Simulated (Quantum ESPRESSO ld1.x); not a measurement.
The uranium ion U4+, configuration [Xe] 4f14 5d10 5f2 6s1 6p6 6f1 (not the ground configuration). Calculated with ld1.x of Quantum ESPRESSO 7.5: Dirac Kohn-Sham, Engel-Vosko exchange with Perdew-Wang LDA correlation, spin-unpolarised, spherical densities, point nucleus; open shells fill j = l - 1/2 first.

Unscreened Slater integrals over Kohn-Sham orbitals (cm^-1). Large and small components are both included. Empty in this configuration: 5f7/2.

integral          value
F0(6f5/2,6f5/2)   50844
F2(6f5/2,6f5/2)   27401
F4(6f5/2,6f5/2)   18594
F0(6f5/2,5f5/2)   65449
F2(6f5/2,5f5/2)   14136
F4(6f5/2,5f5/2)  6303.7
G0(6f5/2,5f5/2)  3991.4
G2(6f5/2,5f5/2)  4727.2
G4(6f5/2,5f5/2)  3761.5
F0(6f5/2,6p3/2)   62929
F2(6f5/2,6p3/2)   18688
G2(6f5/2,6p3/2)  4996.9
G4(6f5/2,6p3/2)  3944.0
F0(6f5/2,6p1/2)   63759
G2(6f5/2,6p1/2)  2931.2
F0(6f5/2,5f7/2)   65324
F2(6f5/2,5f7/2)   14342
F4(6f5/2,5f7/2)  6410.0
G2(6f5/2,5f7/2)  4726.4
G4(6f5/2,5f7/2)  3778.9
G6(6f5/2,5f7/2)  2993.6
F0(5f5/2,5f5/2)  156280
F2(5f5/2,5f5/2)   78936
F4(5f5/2,5f5/2)   51747
F0(5f5/2,6p3/2)  126690
F2(5f5/2,6p3/2)   57557
G2(5f5/2,6p3/2)   37138
G4(5f5/2,6p3/2)   27969
F0(5f5/2,6p1/2)  136650
G2(5f5/2,6p1/2)   48494
F0(5f5/2,5f7/2)  154890
F2(5f5/2,5f7/2)   78223
F4(5f5/2,5f7/2)   51268
G2(5f5/2,5f7/2)   78142
G4(5f5/2,5f7/2)   51224
G6(5f5/2,5f7/2)   37645
F0(6p3/2,6p3/2)  112990
F2(6p3/2,6p3/2)   62419
F0(6p3/2,6p1/2)  118710
G2(6p3/2,6p1/2)   62155
F0(6p3/2,5f7/2)  126060
F2(6p3/2,5f7/2)   57908
G2(6p3/2,5f7/2)   38234
G4(6p3/2,5f7/2)   28659
F0(6p1/2,6p1/2)  125920
F0(6p1/2,5f7/2)  135830
G4(6p1/2,5f7/2)   36097
F0(5f7/2,5f7/2)  153550
F2(5f7/2,5f7/2)   77566
F4(5f7/2,5f7/2)   50835
F6(5f7/2,5f7/2)   37356

Cost: the calculation behind this took 1 s of wall time on one thread (processor not recorded).
